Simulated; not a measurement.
`[CH3][Zn][N](C)C` → `[CH3][ZnH]` + `C=NC` at 700 K and 1 bar (β-hydride elimination).

Calculated with an electronic-structure code (gas phase, PBE0-D4/def2-TZVP geometries, no zero-point term in ΔE). CCSD(T)/CBS is the MP2 limit (def2-TZVPP, def2-QZVPP) plus CCSD(T) − MP2 in def2-TZVPP, frozen cores. Scalar relativity is left out up to krypton. Each species was taken in one conformer, which may not be the lowest.

| species | CCSD(T)/CBS energy (Eh) | H − E (kJ/mol) | S (J/(mol·K)) |
| --- | --- | --- | --- |
| `[CH3][Zn][N](C)C` | -1952.64462 | 397.1 | 526.7 |
| `[CH3][ZnH]` | -1818.81862 | 151.0 | 315.8 |
| `C=NC` | -133.77870 | 225.1 | 327.9 |

H − E and S are ideal-gas, rigid-rotor, harmonic terms from PBE0-D4/def2-TZVP, for one conformer and one mirror image of each species. 1 Eh = 2625.50 kJ/mol, R = 8.31446 J/(mol·K).

Q: By hand: ΔE, ΔH, ΔS and ΔG.

A: ΔE = (-1818.81862) + (-133.77870) − (-1952.64462) = 0.04730 Eh = 124.2 kJ/mol. Δ(H − E) = 151.0 + 225.1 − 397.1 = -21.0, so ΔH = 103.2 kJ/mol. ΔS = 315.8 + 327.9 − 526.7 = 117.0 J/(mol·K). ΔG = 103.2 − 700 × (117.0)/1000 = 21.3 kJ/mol.

Q: By hand: the equilibrium constant, and the temperature at which ΔG would vanish if ΔH and ΔS stayed fixed.

A: log₁₀ K = −ΔG/(RT ln 10) = -1.6. ΔG = 0 at ΔH/ΔS = 882 K.

The number of gas molecules changes by +1, which sets the sign of ΔS. A doubt of 5 kJ/mol in ΔE shifts log₁₀ K by 0.4 here. Other conformers and mirror images would add mixing entropy, several J/(mol·K) or more a flexible species. Modes under 60 cm⁻¹, often nearly free rotors, make the harmonic entropy too high. These are equilibria of isolated gas molecules and say nothing of rates. Largest T1 diagnostic: 0.014 (customary marks: 0.02 for closed shells, 0.045 for open ones).

Wall-clock times of runs on species here (6 to 14 atoms): PBE0-D4/def2-TZVPP single point (3 runs), 1 to 7.5 s each on 2 to 4 threads; PBE0-D4/def2-TZVP vibrational analysis (3 runs), 20 s to 2.3 min each on 2 to 4 threads, plus one NVIDIA H100 GPU for one of the runs. The processor was Arm Neoverse V2 (where recorded). Some hosts and some GPUs were shared, so the times are rough. The program was a development build.
